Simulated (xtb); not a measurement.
CaF (SMILES [F][Ca+]), charge +1, singlet, geometry from GFN2-xTB (such geometries of metal compounds can be far from the true shape).

Input for xtb:
```
$ xtb mol.xyz --gfn 2 --chrg 1 --alpb benzene --json

# file mol.xyz
2

Ca    -0.00000000    -0.00000000    -0.61305209
F      0.00000000     0.00000000     1.36233797
```

Question: What partial charges in atom order does GFN2-xTB with ALPB(benzene) in xtb give?

Answer: Ca1 0.97, F2 0.03

Question: What HOMO-LUMO gap does GFN2-xTB with ALPB(benzene) give?

Answer: 1.57 eV

Question: Estimate the total energy that GFN2-xTB with ALPB(benzene) returns for this input.

Answer: -4.7906 Eh
